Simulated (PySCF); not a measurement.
**GaSiH5O4**

GaSiH5O4 is a small molecule, neutral, singlet. The structure, one conformer, was relaxed in the gas phase by PBE0-D3(BJ)/def2-SVP. No frequency run checks that it is a minimum.

SMILES: [OH][Ga-]1([OH])[O][SiH2][OH+]1

```xyz
11

O     0.941   -1.915    1.377
Ga   -0.302   -0.791    0.785
O    -1.964   -1.396    0.620
O    -0.012    1.041    0.955
Si    0.456    1.493   -0.537
O     0.329   -0.095   -1.185
H     1.745   -1.465    1.655
H    -2.609   -0.689    0.523
H    -0.468    2.405   -1.266
H     1.860    1.973   -0.665
H     0.507   -0.434   -2.067
```
Atom numbers follow the order of the file, from 1.

Shieldings: GIAO PBE0/pcSseg-1. Shifts are against computed references at the same level: H TMS (σ 31.27 ppm), Si TMS (σ 352.0 ppm). Core levels by delta-SCF with SCAN, pcX-2 on the ionised atom and pcseg-1 elsewhere, spin-free X2C (2p3/2 is the spin-free 2p value less a third of a first-order spin-orbit splitting); from the vacuum level, for chosen atoms.

Task: Give the NMR and core-level values of the distinct atoms.

Result: 
| atoms | bonded to | σ (ppm) | δ (ppm) | core level (eV) |
| --- | --- | --- | --- | --- |
| O1 O3 | 1 Ga + 1 H | 306.6 | - | 1s 537.75 |
| Ga2 | 4 O | 1549.0 | - | - |
| O4 | 1 Ga + 1 Si | 242.5 | - | 1s 537.30 |
| Si5 | 2 O + 2 H | 365.7 | -13.7 | 2p3/2 108.43 |
| O6 | 1 Ga + 1 Si + 1 H | 273.2 | - | 1s 539.67 |
| H7 H8 | 1 O | 30.33 | 0.94 | - |
| H9 H10 | 1 Si | 26.01 | 5.25 | - |
| H11 | 1 O | 28.81 | 2.45 | - |

Values are those of this one static structure; atoms that internal rotation interchanges would show their mean in an NMR spectrum.

Task: Which of O1, O4, O6 holds its core electrons tightest, and by how much against the loosest?

Result: O6 (bonded to 1 Ga + 1 Si + 1 H), by 2.37 eV over O4 (bonded to 1 Ga + 1 Si).

Task: By CAM-B3LYP/def2-SVPD (TDDFT singlets, Tamm-Dancoff triplets, ionisation by delta-SCF), where does absorption start, and what does vertical ionisation take?

Result: The lowest singlet lies at 6.75 eV (f 0.002), the strongest of the first 6 at 7.68 eV (f 0.174), the lowest triplet at 6.34 eV; vertical ionisation takes 11.49 eV.

Shieldings and excitations lack spin-orbit coupling, which matters at and next to atoms heavier than Zn.

Timing: 3 timed runs behind this (inputs of 11 atoms) needed 23 s to 5.1 min of wall time each, on one thread of Arm Neoverse V1. Of these: PBE0/pcSseg-1 NMR shielding, 23 s; TDDFT CAM-B3LYP/def2-SVPD, 5.1 min. Each time covers all that its run computed. The hosts were shared, so the times are rough.
